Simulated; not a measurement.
The actinium ion Ac13+, 76 electrons, occupied as [Xe] 4f14 5d8. Calculated with a radial shooting solver on a logarithmic mesh with Libxc functionals: Dirac Kohn-Sham, exchange-only LDA, spin-unpolarised, spherical densities, finite nucleus; open shells fill j = l - 1/2 first; Fermi nuclear charge, rms radius 5.6697 fm.

Normalised radial functions P(r) = r R(r) (large component), r in bohr:

```
   r/bohr * 4f7/2 (the largest magnitude, 1.67, reaches the edge; | marks zero)
 0.000647 *
0.0008493 *
 0.001115 *
 0.001463 *
 0.001921 *
 0.002501 *
 0.003283 *
 0.004309 *
 0.005656 *
 0.007423 *
 0.009744 *
  0.01279 *
  0.01679 *
  0.02204 *
  0.02892 *
  0.03796 |*
  0.04943 | *
  0.06489 |    *
  0.08517 |         *
   0.1118 |                 *
   0.1467 |                             *
   0.1926 |                                          *
   0.2528 |                                                    *
   0.3318 |                                                      *
   0.4356 |                                             *
   0.5717 |                              *
   0.7444 |               *
   0.9771 |     *
    1.283 |*
    1.684 *
     2.21 *
      2.9 *
```

4f7/2: eigenvalue -499.48 eV, 0 radial nodes, <r> = 0.380 bohr, 90 % of the charge inside 0.591 bohr.

The calculation behind this took 0.2 s (wall time) on one thread (processor not recorded).
